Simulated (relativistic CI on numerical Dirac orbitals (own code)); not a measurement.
At XXVII: sensitivity of the levels to the model

Base calculation: Dirac-Coulomb-Breit CI, separate exchange-only KLI orbitals for each configuration, a model potential for QED, unscaled Slater integrals.

Configurations in the expansion (outside the closed core [Ar] 3d10): 4s2 4p6 4d10 4f13, 4s2 4p6 4d10 4f12 5s, 4s2 4p6 4d10 4f11 5s2, 4s2 4p6 4d10 4f12 5p, 4s2 4p6 4d9 4f14, 4s2 4p6 4d10 4f11 5s 5p, 4s2 4p6 4d10 4f11 5p2, 4s2 4p6 4d10 4f11 5s 5d, 4s2 4p6 4d10 4f12 5d, 4s2 4p5 4d10 4f14, 4s2 4p6 4d9 4f12 5s2, 4s2 4p6 4d10 4f12 6s, 4s2 4p6 4d9 4f13 5p, 4s2 4p6 4d10 4f12 5g, 4s 4p6 4d10 4f14, 4s2 4p6 4d8 4f14 5s. Levels of other configurations are missing.

Variants: (1) QED terms removed; (2) non-relativistic limit. Shifts of the energy above 4s2 4p6 4d10 4f13 2F°_7/2, in cm⁻¹, for the lowest level and the first level of each name with at least 55 % of one term (blank where a level changes its place among those of its configuration and J or its character, or is not in the variant):

| Level | Base | Δ(1) | Δ(2) |
| --- | --- | --- | --- |
| 4s2 4p6 4d10 4f13 2F°_7/2 | 0 | 0 | 0 |
| 4s2 4p6 4d10 4f13 2F°_5/2 | 53829 | -199 | -53829 |
| 4s2 4p6 4d10 4f12 5s 4H_13/2 | 687097 | -5192 | +650565 |
| 4s2 4p6 4d10 4f12 5s 4F_9/2 | 700778 | -5180 |  |
| 4s2 4p6 4d10 4f12 5s 4H_9/2 | 742151 | -5385 |  |
| 4s2 4p6 4d10 4f12 5s 4H_11/2 | 743905 | -5370 |  |
| 4s2 4p6 4d10 4f12 5s 4F_7/2 | 752200 | -5388 | +600386 |
| 4s2 4p6 4d10 4f12 5s 2F_7/2 | 762095 | -5375 |  |
| 4s2 4p6 4d10 4f12 5s 4P_1/2 | 792740 | -5241 | +616058 |
| 4s2 4p6 4d10 4f12 5s 2I_13/2 | 806458 | -5368 | +605054 |
| 4s2 4p6 4d10 4f12 5s 2I_11/2 | 806753 | -5368 | +604758 |
| 4s2 4p6 4d10 4f12 5s 4P_3/2 | 813627 | -5386 | +595171 |
| 4s2 4p6 4d10 4f12 5s 2P_1/2 | 823905 | -5354 | +599130 |
| 4s2 4p6 4d10 4f12 5s 2S_1/2 | 926503 | -5528 | +577323 |

At this charge transitions that keep the count of f electrons are usually good to a few per cent. Terms inside the open d or f shell come out 10 to 20 % too wide with unscaled integrals. Levels that differ in their count of f electrons can be misplaced by several ten thousand cm⁻¹, since the correlation energy of f electrons is missing or only estimated; rates across such gaps can be off by orders of magnitude.

Ionisation energy from one configuration of each of the two ions, the ground ones as tabulated or assumed: base 890.24 eV. The NIST ASD value (theoretical) is 860 ± 40 eV.

LS names give the leading component of a level, which can be under half, so a name can repeat, a term be missing and a line seem to break the LS rules.

Time and hardware: 3 timed runs behind this needed 2.1 to 2.8 s of wall time each, on one thread (processor not recorded).
